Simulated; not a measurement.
The tungsten ion W+, configuration [Xe] 4f14 5d(3/2: 3, 5/2: 0) 6s1 6p(1/2: 1, 3/2: 0) (not the ground configuration). Method: Dirac Kohn-Sham, BLYP, spin-unpolarised, spherical densities, finite nucleus; Fermi nuclear charge, rms radius 5.3658 fm; computed with a radial shooting solver on a logarithmic mesh with Libxc functionals.

Unscreened Slater integrals over Kohn-Sham orbitals (hartree). Large and small components are both included. Empty in this configuration: 5d5/2.

integral             value
F0(6p1/2,6p1/2)    0.25509
F0(6p1/2,6s1/2)    0.27917
G1(6p1/2,6s1/2)    0.18033
F0(6p1/2,5d3/2)    0.30887
G1(6p1/2,5d3/2)   0.067498
F0(6p1/2,4f7/2)    0.33788
G4(6p1/2,4f7/2)  0.0080567
F0(6p1/2,5d5/2)    0.30718
G3(6p1/2,5d5/2)   0.053967
F0(6s1/2,6s1/2)    0.31442
F0(6s1/2,5d3/2)    0.36481
G2(6s1/2,5d3/2)    0.10047
F0(6s1/2,4f7/2)    0.41241
G3(6s1/2,4f7/2)   0.012893
F0(6s1/2,5d5/2)    0.36193
G2(6s1/2,5d5/2)    0.10662
F0(5d3/2,5d3/2)    0.49139
F2(5d3/2,5d3/2)    0.25129
F0(5d3/2,4f7/2)    0.64069
F2(5d3/2,4f7/2)    0.14682
G3(5d3/2,4f7/2)   0.049724
G5(5d3/2,4f7/2)   0.038513
F0(5d3/2,5d5/2)    0.48314
F2(5d3/2,5d5/2)    0.24673
G2(5d3/2,5d5/2)    0.24649
G4(5d3/2,5d5/2)    0.16125
F0(4f7/2,4f7/2)     1.5089
F2(4f7/2,4f7/2)    0.72757
F4(4f7/2,4f7/2)    0.45863
F6(4f7/2,4f7/2)    0.33057
F0(4f7/2,5d5/2)    0.62185
F2(4f7/2,5d5/2)    0.13768
F4(4f7/2,5d5/2)   0.063833
G1(4f7/2,5d5/2)   0.052637
G3(4f7/2,5d5/2)   0.045482
G5(4f7/2,5d5/2)   0.035334
F0(5d5/2,5d5/2)    0.47533
F2(5d5/2,5d5/2)    0.24274
F4(5d5/2,5d5/2)    0.15869

The calculation behind this took 0.25 s of wall time on one thread (processor not recorded).
